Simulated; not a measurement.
F IV, 6 electrons, occupied as [He] 2s1.75 2p2 3d0.25 (fractional occupations, a model configuration).

Method: non-relativistic Kohn-Sham, PBE, spin-polarised, spherical densities, point nucleus; open shells are filled with parallel spins first; computed with a radial shooting solver on a logarithmic mesh with Libxc functionals.

Energy parts (eV):
total: -2578.621
kinetic: 2574.880
electron-nucleus: -5752.417
Hartree: 826.923
exchange-correlation: -228.007

Orbitals (lengths in bohr, moments of r in powers of bohr; r(max) is where P^2 peaks):
orbital  occ.  eigenvalue (eV)     <r^4>     <r>  r(max)
1s up       1        -746.2996  0.004597  0.1764  0.1146
1s down     1        -743.6530  0.004530  0.1760  0.1145
2s up       1         -96.7127     1.370  0.8635  0.7110
2s down  0.75         -89.7555     1.516  0.8816  0.7191
2p up       2         -78.6810     1.331  0.8082  0.6147
2p down     0         -71.5799     1.539  0.8316  0.6241
3d up    0.25         -19.3139     101.8   2.573   2.147

The highest occupied level is 3d up at -19.314 eV. The configuration is held as typed, so some empty levels lie below it. Spin moment in Bohr magnetons: 2.5. The electron density at the nucleus is 454.8 e/bohr^3. The spin density at the nucleus is 3.802 e/bohr^3 (1s -0.780, 2s 4.582), a Fermi contact field of 199 T. Summed over all electrons, <r^2> = 5.197 bohr^2, which gives a Langevin (diamagnetic) susceptibility term of -4.12 x 10^-6 cm^3/mol. The density falls to 0.001 e/bohr^3 at r = 2.74 bohr. Virial ratio -V/T = 2.00145.

Timing: the run behind this took 0.1 s of wall time on one thread (processor not recorded).
